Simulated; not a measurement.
C2HFZn (`C#[C][Zn][F]`). Charge 0, multiplicity 1.

```json
{"atom": "C1", "x (Å)": "1.0944", "y (Å)": "-0.0581", "z (Å)": "1.1627"}
{"atom": "C2", "x (Å)": "0.2670", "y (Å)": "-0.0142", "z (Å)": "0.2838"}
{"atom": "Zn3", "x (Å)": "-0.9972", "y (Å)": "0.0530", "z (Å)": "-1.0594"}
{"atom": "F4", "x (Å)": "-2.1890", "y (Å)": "0.1163", "z (Å)": "-2.3259"}
{"atom": "H5", "x (Å)": "1.8248", "y (Å)": "-0.0969", "z (Å)": "1.9388"}
```

Task: What are the harmonic wavenumbers in cm⁻¹ at PBE0-D4/def2-TZVP (finite differences of forces, unscaled)? (Estimate.)

Result: Computed: 115, 115, 282, 282, 491, 711, 749, 749, 2148, 3460.

Task: Is this a minimum?

Result: Yes, all 10 modes are real.

Task: Give the ideal-gas thermochemistry at 298.15 K and 1 bar (rigid rotor, harmonic oscillator; point group C∞v, symmetry number 1).

Result: Zero-point energy 54.4 kJ/mol; H(298) − E = 70.5 kJ/mol; entropy 287.0 J/(mol·K), of which translation 167.4, rotation 74.0, vibration 45.6; G(298) − E = -15.0 kJ/mol.

Task: Rotational constants (cm⁻¹)?

Result: 0.07684.

Wall times of runs on this molecule (5 atoms): PBE0-D4/def2-TZVP relaxation, 18 s; PBE0-D4/def2-TZVP vibrational analysis, 67 s. They ran on 2 threads of Arm Neoverse V1. The hosts were shared, so the times are rough. The program was a development build.
